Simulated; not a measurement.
Reaction (redistribution): `[BH2][AlH][SbH2]` + `NB([SiH3])C[SiH3]` → `N[B]([SiH3])[SbH2]` + `[BH2][AlH][CH2][SiH3]`

Calculated with an electronic-structure code (gas phase, PBE0-D4/def2-TZVP geometries, no zero-point term in ΔE). CBS: MP2 limit from def2 TZ/QZ plus the TZ coupled-cluster correction, frozen cores. DFT in def2-TZVPP. Elements past krypton have def2 core potentials. For Sb outer-core shells are correlated without core-valence functions, which leaves a few kJ/mol of doubt a bond. One conformer a species, not always the lowest.

(1) Is it downhill or uphill in electronic energy at CCSD(T)/CBS, and by how much? (Estimate.)

(2) What do these levels give: PBE, HF/def2-TZVPP, MP2/def2-TZVPP, CCSD/def2-TZVPP, HF/CBS(def2), MP2/CBS(def2)? (Best estimate.)

Largest T1 diagnostic among the species: 0.014.

## Answers

(1) The calculation gave: Uphill: ΔE = +56.4 kJ/mol.

(2) The program gave: PBE 64.7, HF/def2-TZVPP 63.4, MP2/def2-TZVPP 55.9, CCSD/def2-TZVPP 57.4, HF/CBS(def2) 62.3, MP2/CBS(def2) 55.8 kJ/mol.

In def2-TZVPP, CCSD(T) changes the Hartree–Fock value by −6.9 kJ/mol (the triples alone add −0.9 kJ/mol) and MP2 changes it by −7.5 kJ/mol.

Wall-clock times of runs on species here (8 to 15 atoms): PBE0-D4/def2-TZVPP single point (4 runs), 1.8 to 4.3 s each; CCSD(T)/def2-TZVPP single point (4 runs), 44 s to 9.5 min each. They ran on 2 to 4 threads of various AMD EPYC and Arm Neoverse processors (where recorded). Some hosts were shared, so the times are rough. The program was a development build.
